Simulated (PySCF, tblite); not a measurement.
Isomers of C3H6F4Si. All values are computed: GFN2-xTB (tblite) harmonic vibrations without scaling, gas phase. Errors from tens to a few hundred cm⁻¹ against measured bands are possible. Modes of hydrogen on silicon can be 10 to 20 % off. One conformer each.

Electronic energies: PBE0/pcSseg-1 single points on the GFN2-xTB geometries (PySCF, gas phase).

```tsv
SMILES	electronic energy, lowest = 0 (kcal/mol)
C[C@@](F)([SiH3])C(F)(F)F	62.7
CC[Si@@H](F)C(F)(F)F	16.1
F[C@@H](C[SiH3])C(F)(F)F	58.4
FCC[SiH2]C(F)(F)F	60.6
C[Si@H](F)CC(F)(F)F	0.0
FC[SiH2]CC(F)(F)F	56.7
```

Problem. How do GFN2-xTB zero-point energies change the relative energies?

Solution. 
| SMILES | ZPE (kcal/mol) | of it from modes above 1550 cm⁻¹ | electronic (kcal/mol) | with ZPE, lowest = 0 (kcal/mol) | lowest mode (cm⁻¹) | rings |
| --- | --- | --- | --- | --- | --- | --- |
| C[Si@H](F)CC(F)(F)F | 55.4 | 25.0 | 0.0 | 0.0 | 25 | 0 |
| CC[Si@@H](F)C(F)(F)F | 55.9 | 24.9 | 16.1 | 16.5 | 21 | 0 |
| FC[SiH2]CC(F)(F)F | 53.9 | 23.6 | 56.7 | 55.1 | 28 | 0 |
| F[C@@H](C[SiH3])C(F)(F)F | 52.8 | 22.6 | 58.4 | 55.7 | 50 | 0 |
| FCC[SiH2]C(F)(F)F | 54.0 | 23.6 | 60.6 | 59.2 | 28 | 0 |
| C[C@@](F)([SiH3])C(F)(F)F | 52.5 | 23.0 | 62.7 | 59.8 | 43 | 0 |

The zero-point energies span 3.4 kcal/mol, from `C[C@@](F)([SiH3])C(F)(F)F` to `CC[Si@@H](F)C(F)(F)F`. The order is unchanged.

Problem. And how do the electronic energies of GFN2-xTB itself compare?

Solution. `C[Si@H](F)CC(F)(F)F` 0.0; `CC[Si@@H](F)C(F)(F)F` 11.8; `FC[SiH2]CC(F)(F)F` 45.0; `F[C@@H](C[SiH3])C(F)(F)F` 44.8; `FCC[SiH2]C(F)(F)F` 48.7; `C[C@@](F)([SiH3])C(F)(F)F` 41.0 kcal/mol, lowest = 0. Against the energies above, taken from the same isomer `C[Si@H](F)CC(F)(F)F`, the largest difference is 21.7 kcal/mol.

Problem. What do entropy and thermal enthalpy add at 298.15 K and 1 bar (rigid rotor, harmonic oscillator, one conformer each)?

Solution. 
```tsv
SMILES	point group	symmetry number	S (cal/(mol K))	H − H(0) (kcal/mol)	ZPE + H − H(0) − TS (kcal/mol)
FC[SiH2]CC(F)(F)F	C1	1	100.9	6.80	30.6
F[C@@H](C[SiH3])C(F)(F)F	C1	1	98.0	6.69	30.3
FCC[SiH2]C(F)(F)F	C1	1	102.3	6.94	30.4
C[C@@](F)([SiH3])C(F)(F)F	C1	1	97.4	6.89	30.3
```

Not tabulated: `C[Si@H](F)CC(F)(F)F` (lowest mode only 24 cm⁻¹); `CC[Si@@H](F)C(F)(F)F` (lowest mode only 21 cm⁻¹).

Wall time of the runs with 14 atoms in the input: PBE0/pcSseg-1 NMR shielding in PySCF (6 runs), 24 to 53 s each. They ran on one thread of Arm Neoverse N1 or Arm Neoverse V1. Each time covers all that its run computed. The hosts were shared with other jobs.
